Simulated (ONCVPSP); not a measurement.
# Transferability test, ONCV potential for Al

| Quantity | Value |
| --- | --- |
| Element | Al |
| Generator | ONCVPSP 4.0.1 |
| Type | optimised norm-conserving Vanderbilt (ONCV) |
| Functional | revPBE |
| Relativity | scalar-relativistic |
| Frozen core | [He] |
| Valence charge | 11 |
| Reference configuration | 2s2 2p6 3s2 3p1 |
| Partial waves | 2s+3s: rc 0.90 bohr, ncon 4, nbas 8, qcut 17.5 1/bohr, 3 projectors, debl 2.3 Ha; 2p+3p: rc 0.90 bohr, ncon 4, nbas 8, qcut 17 1/bohr, 2 projectors; d scattering state at 0.03 Ha: rc 0.80 bohr, ncon 4, nbas 7, qcut 11.9 1/bohr, 2 projectors, debl 0.6 Ha |
| Local potential | polynomial inside 0.70 bohr (lpopt 3, dvloc0 0 Ha) |
| Core correction | Teter function fitted to the true core (icmod 2), fcfact 0.75 |

Energies are relative to the spin-unpolarised reference configuration 2s2 2p6 3s2 3p1; without spin polarisation the order of configurations can differ from experiment. Not all tests gave a result: 1 of 4 tests not solved or not reliable.

```csv
valence configuration,charge,ΔE all-electron (eV),error AE − PS (meV)
2s2 2p6 3s2 3p0,+1,5.748,+0.2
2s2 2p6 3s1 3p0,+2,24.899,-0.1
2s2 2p5 3s2 3p1,+1,82.781,+153
```

Timing: the ONCVPSP run behind this took 3.7 s (wall time) on one thread (processor not recorded).
